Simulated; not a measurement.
Spin states of [W(O)F4]+, started from a rough parent molecule geometry. Each multiplicity (2, 4) was relaxed separately from this start (or a copy with other small noise):

```xyz
6

W      0.0931    -0.0873     0.0853
O      1.2195    -0.6839     1.1853
F     -1.1115     0.6412    -1.0673
F      0.0401     1.7116     0.8209
F      1.0648    -0.3372    -1.5045
F     -1.3060    -1.2444     0.4804
```

Charge 1. Energies are electronic, without zero-point terms. Only these multiplicities were tried. The multiplicity alone is fixed; the spatial state is the one that the search reached.

### Question
Which multiplicity is lowest with PBE0/def2-TZVP with def2 ECPs (unrestricted), and by how much?

### Answer
Doublet < quartet. The doublet lies lowest; the quartet follows 107.4 kcal/mol above it.

```json
[
 {"state": "doublet", "ΔE (kcal/mol)": "0.0", "<S²>": "0.76", "point group": "C2v", "bonding": "same bonds, distorted trigonal bipyramidal, trans F/F", "Hessian": "minimum"},
 {"state": "quartet", "ΔE (kcal/mol)": "107.4", "<S²>": "3.76", "point group": "Cs", "bonding": "same bonds, five-coordinate with largest angles of 179° and 127°, trans F/O", "Hessian": "minimum"}
]
```

- doublet: distances W1–O2 1.837 Å, W1–F3 1.785 Å, W1–F4 1.805 Å, W1–F5 1.805 Å, W1–F6 1.785 Å; angles at W1 80, 80, 95, 95, 95, 95, 120, 120, 121, 161°.
- quartet: distances W1–O2 1.871 Å, W1–F3 2.469 Å, W1–F4 1.794 Å, W1–F5 1.812 Å, W1–F6 1.794 Å; angles at W1 76, 76, 79, 100, 104, 104, 114, 114, 127, 179°.

Spin–orbit coupling is left out, which matters for heavy atoms.
